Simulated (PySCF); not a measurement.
A PySCF script (with the pyscf-properties extension) for the NMR shieldings of `C=C[C@@H](C#N)C(=O)CC[AsH2]`, C7H10AsNO, on a GFN2-xTB geometry:

```python
import basis_set_exchange as bse
import numpy as np
from pyscf import gto, dft
from pyscf.prop import nmr

atoms = """
C    -2.550912    1.281262    0.916590
C    -2.195863    0.399061    0.003031
C    -1.403866   -0.846711    0.320812
C    -2.057111   -2.009401   -0.233417
N    -2.574778   -2.934012   -0.659254
C    -0.022375   -0.649380   -0.325896
O     0.132000   -0.660577   -1.516630
C     1.082442   -0.352468    0.650831
C     2.389453   -0.075557   -0.079922
As    2.143354    1.360113   -1.457953
H    -3.098108    2.169899    0.655790
H    -2.321862    1.151802    1.962369
H    -2.426839    0.534292   -1.043955
H    -1.308559   -0.976523    1.404262
H     0.771524    0.518401    1.240040
H     1.179159   -1.197189    1.341942
H     2.705971   -0.985834   -0.592743
H     3.163398    0.197724    0.638688
H     3.190693    2.273883   -0.861798
H     3.197132    0.811895   -2.365824
"""
names = dict.fromkeys(["C", "N", "O", "As", "H"], "pcSseg-1")
basis = {el: gto.basis.parse(bse.get_basis(n, elements=[el], fmt="nwchem")) for el, n in names.items()}
mol = gto.M(atom=atoms, basis=basis, charge=0, verbose=0)
mf = dft.RKS(mol, xc="PBE0")
mf.grids.level = 2
mf.grids.alignment = dft.numint.BLKSIZE   # the property module wants whole blocks of grid points
mf.conv_tol = 1e-9
mf.kernel()

calc = nmr.RKS(mf)   # GIAO
C = mf.mo_coeff
Co = C[:, mf.mo_occ > 0]
resp = mf.gen_response(singlet=True, hermi=2)
def vind(x):   # induced exchange potential for any number of trial vectors
    d = np.einsum("pi,xij,qj->xpq", C, 2 * x.reshape(-1, C.shape[1], Co.shape[1]), Co, optimize=True)
    return np.einsum("xpq,pi,qj->xij", resp(d - d.transpose(0, 2, 1)), C, Co, optimize=True).ravel()
mo1, _ = nmr.rhf.solve_mo1(calc, with_cphf=vind)
sigma = calc.kernel(mo1)
for i, s in enumerate(sigma):   # ppm
    w = np.linalg.eigvalsh((s + s.T) / 2)
    print("%2d %-2s iso %8.1f  s11 %8.1f  s22 %8.1f  s33 %8.1f" % (i, mol.atom_pure_symbol(i), w.mean(), *w))
```

Q: What are the results?

A: 
```
 0 C  iso     58.7  s11    -53.2  s22     70.6  s33    158.7
 1 C  iso     45.5  s11    -71.1  s22     60.8  s33    146.7
 2 C  iso    136.3  s11    121.4  s22    135.0  s33    152.6
 3 C  iso     67.0  s11    -47.6  s22    -43.9  s33    292.5
 4 N  iso    -38.0  s11   -209.7  s22   -194.1  s33    289.9
 5 C  iso    -20.6  s11   -113.6  s22    -38.6  s33     90.3
 6 O  iso   -323.8  s11   -910.0  s22   -428.3  s33    366.7
 7 C  iso    142.4  s11    119.8  s22    136.8  s33    170.7
 8 C  iso    177.1  s11    167.3  s22    181.2  s33    182.9
 9 As iso   1744.1  s11   1609.7  s22   1626.8  s33   1995.6
10 H  iso     26.1  s11     23.3  s22     25.2  s33     29.7
11 H  iso     26.2  s11     22.4  s22     25.8  s33     30.3
12 H  iso     25.6  s11     23.5  s22     24.9  s33     28.4
13 H  iso     27.9  s11     25.8  s22     27.9  s33     30.0
14 H  iso     29.1  s11     25.4  s22     28.4  s33     33.4
15 H  iso     28.9  s11     23.8  s22     28.7  s33     34.3
16 H  iso     29.9  s11     23.6  s22     28.9  s33     37.3
17 H  iso     29.9  s11     22.8  s22     29.0  s33     37.9
18 H  iso     28.7  s11     20.9  s22     24.2  s33     41.0
19 H  iso     28.4  s11     21.0  s22     24.1  s33     40.1
```

These numbers come from an equivalent density-fitted implementation of the same equations, which agrees with the script to about 0.01 ppm for H and up to a few tenths of a ppm for heavy atoms, so last digits may differ.

Relativistic effects, spin–orbit coupling among them, are left out; they matter for As and for the light atoms bonded to it.

Size and cost of the density-fitted run: 244 basis functions, 120 s wall time on 1 thread of an Arm Neoverse N1, shared host; peak memory 1.2 GiB.
